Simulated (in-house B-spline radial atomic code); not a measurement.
Configurations of Sg6+, with energies counted from [Rn] 5f14. All numbers are computed (Dirac-Hartree-Fock, average of configuration; Fermi nucleus of rms radius 5.96664 fm) with an all-electron radial atomic-structure program (B-spline basis), not measured. Energies include first-order Breit, QED and recoil terms.

Occupations are held fixed; configurations that lie above the ionisation limit could autoionise.

| configuration | E - E(ref) (eV) | highest orbital | its <r> (bohr) |
| --- | --- | --- | --- |
| [Rn] (5f5/2)6 (5f7/2)7 8s1 | 68.091 | 8s1/2 | 3.91 |
| [Xe] 4f14 5d10 5f14 (5g9/2)1 6s2 (6p1/2)2 (6p3/2)3 | 81.15 | 5g9/2 | 3.752 |
| [Rn] (5f5/2)6 (5f7/2)7 (9p3/2)1 | 84.78 | 9p3/2 | 6.885 |
| [Xe] 4f14 5d10 5f14 6s2 (6p1/2)2 (6p3/2)3 10s1 | 91.319 | 10s1/2 | 8.471 |
| [Xe] 4f14 (5d3/2)4 (5d5/2)5 5f14 6s2 6p6 7s1 | 209.83 | 7s1/2 | 2.25 |
| [Xe] 4f14 (5d3/2)3 (5d5/2)6 5f14 6s2 6p6 (6g7/2)1 | 277.9 | 6g7/2 | 5.958 |
| [Xe] 4f14 (5d3/2)3 (5d5/2)6 5f14 6s2 6p6 (10p3/2)1 | 282.06 | 10p3/2 | 9.546 |

Order these further configurations by energy, lowest first.
A. [Xe] (4f5/2)6 (4f7/2)7 5d10 5f14 6s2 6p6 (10g7/2)1
B. [Xe] 4f14 (5d3/2)3 (5d5/2)6 5f14 6s2 6p6 9s1
C. [Xe] (4f5/2)6 (4f7/2)7 5d10 5f14 6s2 6p6 10s1
D. [Xe] (4f5/2)6 (4f7/2)7 5d10 5f14 6s2 6p6 (8g7/2)1
E. [Rn] (5f5/2)5 (5f7/2)8 (9d5/2)1

E (91.957 eV), B (272.69 eV), C (824.69 eV), D (831.03 eV), A (834.89 eV).

How far above the reference does [Rn] (5f5/2)5 (5f7/2)8 9s1 lie?

84.769 eV; its least bound orbital is 9s1/2 with <r> = 5.962 bohr.

How far above the reference does [Xe] 4f14 5d10 5f14 6s2 (6p1/2)2 (6p3/2)3 (6f5/2)1 lie?

68.566 eV; its least bound orbital is 6f5/2 with <r> = 2.794 bohr.

How far above the reference does [Xe] 4f14 (5d3/2)4 (5d5/2)5 5f14 (5g9/2)1 6s2 6p6 lie?

248.71 eV; its least bound orbital is 5g9/2 with <r> = 3.732 bohr.

Run times: 16 timed runs behind this needed 1.1 to 1.6 s of wall time each (median 1.4 s), on one thread (processor not recorded).
